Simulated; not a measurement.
Results of a calculation; reference values are marked as such.
Rf XIV, configuration [Xe] 4f14 5d10 5f5 6s1.5 6p6 7p0.5 (fractional occupations, a model configuration).

Code: a radial shooting solver on a logarithmic mesh with Libxc functionals. Model: Dirac Kohn-Sham, BLYP, spin-unpolarised, spherical densities, point nucleus; open shells fill j = l - 1/2 first.

Energy parts (eV):
total: -1053758.98
kinetic: 1415056.95
electron-nucleus: -2812017.91
Hartree: 359437.08
exchange-correlation: -16235.11

Orbitals (lengths in bohr, moments of r in powers of bohr; r(max) is where P^2 peaks; r(90%) holds 90 % of the orbital's charge):
orbital,occ.,eigenvalue (eV),r(90%),r(max),<r>,small-component weight
1s1/2,2,-158069.2,0.0211,0.006307,0.01119,1.72e-01
2s1/2,2,-31233.18,0.0738,0.03963,0.04609,4.16e-02
2p1/2,2,-30209.77,0.0632,0.02710,0.03659,4.18e-02
2p3/2,4,-22999.01,0.0792,0.03777,0.04864,3.32e-02
3s1/2,2,-8386.479,0.180,0.1130,0.1211,1.45e-02
3p1/2,2,-7927.838,0.172,0.1038,0.1129,1.45e-02
3p3/2,4,-6213.289,0.202,0.1247,0.1344,1.19e-02
3d3/2,4,-5536.331,0.179,0.09489,0.1151,1.18e-02
3d5/2,6,-5219.029,0.187,0.1002,0.1211,1.12e-02
4s1/2,2,-2485.422,0.373,0.2503,0.2605,5.52e-03
4p1/2,2,-2273.053,0.373,0.2455,0.2572,5.41e-03
4p3/2,4,-1798.298,0.429,0.2844,0.2974,4.43e-03
4d3/2,4,-1477.062,0.428,0.2706,0.2900,4.21e-03
4d5/2,6,-1395.129,0.444,0.2810,0.3011,3.99e-03
4f5/2,6,-972.6755,0.431,0.2324,0.2818,3.65e-03
4f7/2,8,-949.3182,0.438,0.2369,0.2871,3.56e-03
5s1/2,2,-792.3404,0.732,0.5037,0.5204,2.02e-03
5p1/2,2,-702.3254,0.755,0.5121,0.5329,1.91e-03
5p3/2,4,-570.8294,0.862,0.5856,0.6099,1.55e-03
5d3/2,4,-440.5979,0.931,0.6106,0.6487,1.34e-03
5d5/2,6,-420.3967,0.963,0.6317,0.6715,1.27e-03
5f5/2,5,-267.0736,1.14,0.6897,0.7706,9.35e-04
5f7/2,0,-262.7608,1.16,0.7007,0.7827,9.10e-04
6s1/2,1.5,-305.2333,1.40,0.9801,1.011,6.87e-04
6p1/2,2,-271.1490,1.49,1.027,1.065,6.24e-04
6p3/2,4,-235.6172,1.67,1.166,1.203,5.12e-04
7p1/2,0.5,-144.6241,2.60,1.905,1.895,2.64e-04
7p3/2,0,-131.3495,2.85,2.111,2.081,2.31e-04

The highest occupied level is 7p1/2 at -144.62 eV. The configuration is held as typed, so some empty levels lie below it. The density falls to 0.001 e/bohr^3 at r = 2.79 bohr.

Timing: the calculation behind this took 0.29 s on one thread (processor not recorded).
